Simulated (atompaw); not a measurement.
Building the PAW (atompaw) potential for Cr (Z = 24) (PBE, scalar-relativistic).

```json
{"Element": "chromium (Cr)", "Generator": "atompaw 4.2.0.5", "Type": "PAW", "Functional": "PBE", "Relativity": "scalar-relativistic", "Frozen core": "[Ar]", "Valence charge": "6", "Reference configuration": "3d4.5 4s0 4p0 (charge +1.5)", "Partial waves": "4s (bound, empty); 4s channel at -0.25 Ry; 4p (bound, empty); 4p channel at 0.75 Ry; 3d (bound); 3d channel at -0.6 Ry", "Local potential": "bessel scheme, radius 2.55 bohr", "Core correction": "smooth core density matched at 2.05 bohr", "Augmentation charge": "besselshape compensation charge, radius 2.45 bohr; PAW radius 2.75 bohr; waves and projectors: bloechl"}
```

All-electron outer shells of the reference configuration (PBE, scalar-relativistic, ld1.x):

| shell | level (eV) | outermost node (bohr) | outermost maximum (bohr) |
| --- | --- | --- | --- |
| 3p | -58.98 | 0.33 | 0.80 |
| 3d | -15.90 | – | 0.84 |
| 4s | -14.06 | 1.11 | 2.45 |
| 4p | -9.48 | 1.22 | 3.00 |

(1) Estimate the cutoffs (Ry, on a coarse ladder) from which the occupation-weighted sum of valence levels, in a spherical-Bessel basis at the reference potential, stays within 10 and 1 mRy of its value at 400 Ry.

(2) What does a ghost test show?

(3) Is the overlap operator S = 1 + Σ q|β⟩⟨β| positive definite (Bessel basis up to 400 Ry)?

Results:

(1) 25 Ry and 30 Ry.

(2) Ghost state, extra bound levels that the all-electron valence spectrum of the same l lacks: s at -10.2 eV. A true bound ghost makes a file unfit for plane-wave use.

(3) Barely: its lowest eigenvalue is 0.007 (s channel).

Cost: the atompaw run behind this took 3.7 s on one thread (processor not recorded).
